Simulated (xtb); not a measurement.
Someone meant to run GFN2-xTB with ALPB(water) in xtb on H2Zn (SMILES [ZnH2]), singlet, at a GFN2-xTB geometry (such geometries of metal compounds can be far from the true shape).

Input for xtb:
```
$ xtb mol.xyz --gfn 2 --chrg 0 --uhf 0 --alpb water --json

# file mol.xyz
2

Zn    0.00000000    0.00000000    0.00000000
H     0.00000000    0.00000000    1.49925704
```

What the program printed (banner, timings and long lists left out):

```
   ID    Z sym.   atoms
    1   30 Zn     1
    2    1 H      2

           -------------------------------------------------
          |                Calculation Setup                |
           -------------------------------------------------

           -------------------------------------------------
          |                 G F N 2 - x T B                 |
           -------------------------------------------------

      * Solvation model:               ALPB
        Solvent                        water
        Parameter file                 internal GFN2-xTB/ALPB
        Dielectric constant                8.0200E+01
        Reference state                gsolv [1 M gas/solution]
        Free energy shift                  1.0808E-03 Eh       6.7819E-01 kcal/mol
        Temperature                        2.9815E+02 K
        Density                            1.0000E+00 kg/L
        Solvent mass                       1.8000E+01 g/mol
        Interaction kernel             P16
        Born radius scaling (c1)           1.4744E+00
        Born radii integrator          GBOBC
        Born offset                        0.0000E+00 a0       0.0000E+00 AA
        H-bond correction              true
        Ion screening                  false
        Surface tension                    1.0000E-05 Eh       1.5569E+01 dyn/cm
        Grid points                               230 per atom

          ...................................................
          :                      SETUP                      :
          :.................................................:
          :  # basis functions                   5          :
          :  # atomic orbitals                   5          :
          :  # shells                            3          :
          :  # electrons                         3          :
          :  max. iterations                   250          :
          :  Hamiltonian                  GFN2-xTB          :
          :  restarted?                      false          :
          :  GBSA solvation                   true          :
          :  PC potential                    false          :
          :  electronic temp.          300.0000000     K    :
          :  accuracy                    1.0000000          :
          :  -> integral cutoff          0.2500000E+02      :
          :  -> integral neglect         0.1000000E-07      :
          :  -> SCF convergence          0.1000000E-05 Eh   :
[...]
         :: total energy              -1.005381077362 Eh    ::
[...]

    * Orbital Energies and Occupations

         #    Occupation            Energy/Eh            Energy/eV
      -------------------------------------------------------------
         1        2.0000           -0.4778904             -13.0041
         2        1.0000           -0.3179384              -8.6515 (HOMO)
         3                         -0.1231228              -3.3503 (LUMO)
         4                         -0.1231228              -3.3503
         5                          0.3348592               9.1120
      -------------------------------------------------------------
                  HL-Gap            0.1948157 Eh            5.3012 eV
             Fermi-level           -0.3092225 Eh           -8.4144 eV

     #   Z          covCN         q      C6AA      α(0)
     1  30 Zn       0.888     0.263   202.379    31.636
     2   1 H        0.888    -0.263    17.066     6.466

 Mol. C6AA /au·bohr⁶  :        331.786116
 Mol. C8AA /au·bohr⁸  :      19435.632365
 Mol. α(0) /au        :         38.101326

Wiberg/Mayer (AO) data.
largest (>0.10) Wiberg bond orders for each atom

 ---------------------------------------------------------------------------
     #   Z sym  total        # sym  WBO       # sym  WBO       # sym  WBO
 ---------------------------------------------------------------------------
     1  30 Zn   0.848 --     2 H    0.848
     2   1 H    0.848 --     1 Zn   0.848
 ---------------------------------------------------------------------------

Topologies differ in total number of bonds
Writing topology from bond orders to xtbtopo.mol

molecular dipole:
                 x           y           z       tot (Debye)
 q only:        0.000       0.000      -0.744
   full:        0.000      -0.000      -0.549       1.395
molecular quadrupole (traceless):
                xx          xy          yy          xz          yz          zz
 q only:        1.055       0.000       1.055       0.000       0.000      -2.109
  q+dip:        0.923       0.000       0.923       0.000       0.000      -1.846
   full:        2.245      -0.000       2.245      -0.000       0.000      -4.490

           -------------------------------------------------
          | TOTAL ENERGY               -1.005381077362 Eh   |
          | GRADIENT NORM               0.046738752272 Eh/α |
          | HOMO-LUMO GAP               5.301203791865 eV   |
           -------------------------------------------------

normal termination of xtb
```

### Question
Find the mistake and give the fix.

### Answer
The line of atom 2 (H) was lost. The run ends without an error, but with the wrong result: -1.00538 Eh against -1.56706 Eh for the correct input (352.5 kcal/mol). Signs: gap 5.30 eV in place of 7.81 eV; gradient norm 0.047 Eh/bohr in place of 0.000 Eh/bohr. Mend: put the missing hydrogen line back.
```diff
 # file mol.xyz
-2
+3
+H     -0.00000000    -0.00000000    -1.49925704
```
